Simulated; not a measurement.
Consider the formal exchange of groups at a C–O bond: `CC(C)[O][Ti]([OH])([OH])[O]C(C)C` + `[OH][GaH][SH]` → `C[CH](C)[Ga]([OH])[SH]` + `CC(C)[O][Ti]([OH])([OH])[OH]`.

Computed with an electronic-structure code on PBE0-D4/def2-TZVP structures; ΔE is electronic, products minus reactants. CBS: MP2 limit from def2 TZ/QZ plus the TZ coupled-cluster correction, frozen cores. DFT in def2-TZVPP. B3LYP here is the variant with VWN-RPA as its local correlation; programs differ in this. For Ga, Ti outer-core shells are correlated without core-valence functions, which leaves a few kJ/mol of doubt a bond. Scalar relativity is left out up to krypton. One conformer a species, not always the lowest.

`CC(C)[O][Ti]([OH])([OH])[O]C(C)C`:

```xyz
27

C    -0.026    0.311    2.627
C    -1.469    0.131    2.198
C    -2.004   -1.249    2.530
O    -1.595    0.372    0.821
Ti   -1.201   -0.044   -0.863
O    -2.228   -1.439   -1.409
O    -1.487    1.408   -1.913
O     0.508   -0.523   -0.983
C     1.789   -0.190   -1.460
C     2.267    1.088   -0.798
C     1.764   -0.080   -2.972
H     0.076    0.171    3.706
H     0.611   -0.420    2.121
H     0.328    1.312    2.373
H    -2.088    0.882    2.708
H    -1.391   -2.018    2.052
H    -1.989   -1.419    3.610
H    -3.030   -1.358    2.174
H    -1.936   -2.283   -1.752
H    -1.777    2.280   -1.643
H     2.457   -1.012   -1.170
H     2.255    0.987    0.289
H     1.616    1.921   -1.078
H     3.286    1.327   -1.112
H     1.088    0.722   -3.278
H     2.762    0.137   -3.360
H     1.417   -1.014   -3.418
```

`[OH][GaH][SH]`:

```xyz
6

O    -0.595    1.186   -0.458
Ga   -0.331   -0.432    0.251
S     1.772   -1.037    0.209
H    -1.511    1.472   -0.452
H    -1.481   -1.303    0.829
H     2.146    0.113   -0.380
```

`C[CH](C)[Ga]([OH])[SH]`:

```xyz
15

C     1.330   -1.202    0.061
C    -0.017   -0.619   -0.350
C    -1.162   -1.175    0.490
Ga    0.019    1.358   -0.335
O    -1.402    2.404   -0.012
S     1.826    2.557   -0.711
H     2.149   -0.829   -0.560
H     1.322   -2.294   -0.025
H     1.573   -0.962    1.100
H    -0.200   -0.882   -1.400
H    -1.194   -2.269    0.425
H    -2.137   -0.803    0.163
H    -1.049   -0.921    1.547
H    -2.209    1.924    0.180
H     1.151    3.711   -0.572
```

`CC(C)[O][Ti]([OH])([OH])[OH]`:

Z-matrix (Å, degrees):
```
C
C 1 1.516
O 1 1.408 2 109.7
C 1 1.517 2 112.4 3 122.8
Ti 1 3.043 2 101.6 3 18.3
H 1 1.098 2 108.9 3 -116.1
H 2 1.093 1 110.7 3 175.9
H 2 1.093 1 110.0 3 -64.4
H 2 1.091 1 110.5 3 55.6
H 4 1.092 1 110.6 2 -179.6
H 4 1.093 1 110.1 2 -59.5
H 4 1.092 1 110.7 2 60.4
O 5 1.809 1 116.8 2 -57.5
O 5 1.809 1 94.4 2 56.9
O 5 1.806 1 115.7 2 169.9
H 13 0.958 5 127.9 1 -152.5
H 14 0.958 5 128.5 1 -107.5
H 15 0.957 5 130.0 1 27.1
```

```csv
level,ΔE (kJ/mol),difference from CCSD(T)/CBS
PBE-D4,-33.1,3.5
r2SCAN-D4,-28.9,7.7
PBE0-D4,-32.3,4.3
B3LYP-D4,-27.8,8.8
ωB97X-V,-26.3,10.3
ωB97M-V,-30.5,6.1
B2PLYP,-30.7,5.9
PBE,-35.3,1.3
r2SCAN,-30.7,5.9
PBE0,-34.5,2.1
B3LYP,-30.1,6.5
HF/def2-TZVPP,-17.5,19.1
MP2/def2-TZVPP,-38.8,-2.2
SCS-MP2/def2-TZVPP,-33.6,3.0
CCSD/def2-TZVPP,-31.4,5.2
CCSD(T)/def2-TZVPP,-30.4,6.2
HF/def2-QZVPP,-16.4,20.2
MP2/def2-QZVPP,-42.0,-5.4
SCS-MP2/def2-QZVPP,-36.6,0.0
HF/CBS(def2),-16.3,20.3
MP2/CBS(def2),-45.0,-8.4
CCSD/CBS(def2),-37.6,-1.0
CCSD(T)/CBS,-36.6,0
```

Largest T1 diagnostic among the species: 0.021, so the coupled-cluster value is less sure than usual.

In def2-TZVPP, CCSD(T) changes the Hartree–Fock value by −13.0 kJ/mol (the triples alone add +1.0 kJ/mol) and MP2 changes it by −21.3 kJ/mol.

CCSD(T)/CBS has its own doubt, a few kJ/mol and more with outer-core shells, so smaller differences from it don't rank the levels.

Wall-clock times of runs on species here (6 to 27 atoms): r2SCAN-D4/def2-TZVPP single point (4 runs), 2.8 to 7.5 s each on 2 to 10 threads, plus one NVIDIA H100 GPU for 3 of the runs; wB97X-V/def2-TZVPP single point (4 runs), 3.3 to 12 s each on 2 to 10 threads, plus one NVIDIA H100 GPU for 3 of the runs; PBE0-D4/def2-TZVPP single point (4 runs), 1.8 to 9.5 s each on 2 to 10 threads, plus one NVIDIA H100 GPU for 3 of the runs; wB97M-V/def2-TZVPP single point (4 runs), 4.3 to 16 s each on 2 to 10 threads, plus one NVIDIA H100 GPU for 3 of the runs; CCSD(T)/def2-TZVPP single point (4 runs), 19 s to 1.7 min each on 2 to 10 threads, plus one NVIDIA H100 GPU for 3 of the runs; PBE0-D4/def2-TZVP relaxation (4 runs), 16 s to 2 min each on 2 to 10 threads, plus one NVIDIA H100 GPU for 3 of the runs. The processor was AMD EPYC 7R13 (where recorded). Some hosts and some GPUs were shared, so the times are rough. The program was a development build.
